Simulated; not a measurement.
I$_{4}$Ti (SMILES [I][Ti]([I])([I])[I]), singlet, at a GFN2-xTB geometry (such geometries of metal compounds can be far from the true shape) (all electrons, no relativity).

Here is a job for the program.
Input:
```yaml
crystal:
  periodic: [false, false, false]
  atoms:
    - {symbol: Ti, position_ang: [-0.00000000, 0.00000000, -0.00000000]}
    - {symbol: I, position_ang: [2.09524070, -0.59546698, -1.49603154]}
    - {symbol: I, position_ang: [0.78783176, 0.44202976, 2.48327520]}
    - {symbol: I, position_ang: [-1.17364265, 2.16819622, -0.95090116]}
    - {symbol: I, position_ang: [-1.70942982, -2.01475900, -0.03634250]}
basis:
  gaussian:
    orbitals: STO-3G
hamiltonian:
  xc: pbe
  dispersion: d3bjatm
```

Problem. What does this run give for the number of basis functions, total energy?

Solution. 
```
Quantity                             Result
-------------------------  ----------------
number of basis functions               126
total energy               -28249.646175 Ha
```
